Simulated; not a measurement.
Ac V, 85 electrons, occupied as [Hg] 6p5 (the NIST ground configuration).

Calculated with a radial shooting solver on a logarithmic mesh with Libxc functionals: scalar-relativistic Kohn-Sham, SCAN, spin-polarised, spherical densities, finite nucleus; open shells are filled with parallel spins first (spin-orbit coupling, left out, can overturn this in heavy ions); meta-GGA in the generalised Kohn-Sham scheme; Fermi nuclear charge, rms radius 5.6697 fm.

Energy parts (hartree):
total: -25692.4254
kinetic: 29794.8452
electron-nucleus: -64565.3130
Hartree: 9523.2936
exchange-correlation: -445.2512

Orbitals (lengths in bohr, moments of r in powers of bohr; <r^-3> diverges for s and p1/2):
\begin{tabular}{lrrrrr}
orbital & occ. & eigenvalue (hartree) & <r^4> & <r^-3> & <r> \\ \hline
1s up & 1 & -3937.493 & 2.335e-07 & - & 0.01433 \\
1s down & 1 & -3937.491 & 2.335e-07 & - & 0.01433 \\
2s up & 1 & -729.2636 & 0.00003245 & - & 0.06018 \\
2s down & 1 & -729.2627 & 0.00003245 & - & 0.06018 \\
2p up & 3 & -612.7648 & 0.00002866 & 41330 & 0.05562 \\
2p down & 3 & -612.7635 & 0.00002866 & 41330 & 0.05562 \\
3s up & 1 & -183.4041 & 0.001147 & - & 0.1552 \\
3s down & 1 & -183.4030 & 0.001147 & - & 0.1552 \\
3p up & 3 & -150.6260 & 0.001339 & 9904 & 0.1587 \\
3p down & 3 & -150.6247 & 0.001339 & 9904 & 0.1587 \\
3d up & 5 & -120.5810 & 0.001035 & 1130 & 0.1443 \\
3d down & 5 & -120.5796 & 0.001035 & 1130 & 0.1443 \\
4s up & 1 & -46.83961 & 0.02364 & - & 0.3376 \\
4s down & 1 & -46.83818 & 0.02364 & - & 0.3376 \\
4p up & 3 & -36.07383 & 0.03238 & 2554 & 0.3621 \\
4p down & 3 & -36.07257 & 0.03237 & 2553 & 0.3621 \\
4d up & 5 & -24.67252 & 0.04153 & 264.1 & 0.3772 \\
4d down & 5 & -24.67072 & 0.04153 & 264.1 & 0.3772 \\
4f up & 7 & -12.45333 & 0.05191 & 57.65 & 0.3788 \\
4f down & 7 & -12.45085 & 0.05190 & 57.65 & 0.3787 \\
5s up & 1 & -11.08123 & 0.4589 & - & 0.7151 \\
5s down & 1 & -11.08047 & 0.4592 & - & 0.7154 \\
5p up & 3 & -7.83814 & 0.7562 & 567.7 & 0.8040 \\
5p down & 3 & -7.83862 & 0.7536 & 567.2 & 0.8039 \\
5d up & 5 & -4.27294 & 1.673 & 46.78 & 0.9586 \\
5d down & 5 & -4.26845 & 1.648 & 46.93 & 0.9564 \\
6s up & 1 & -2.77407 & 10.86 & - & 1.580 \\
6s down & 1 & -2.72822 & 10.80 & - & 1.576 \\
6p up & 3 & -1.96697 & 21.19 & 100.4 & 1.864 \\
6p down & 2 & -1.92330 & 21.59 & 99.50 & 1.870 \\
\end{tabular}

The highest occupied level is 6p down at -52.336 eV. The electron density at the nucleus is 5.308e+06 e/bohr^3 (large components only).

The calculation behind this took 0.4 s of wall time on one thread (processor not recorded).
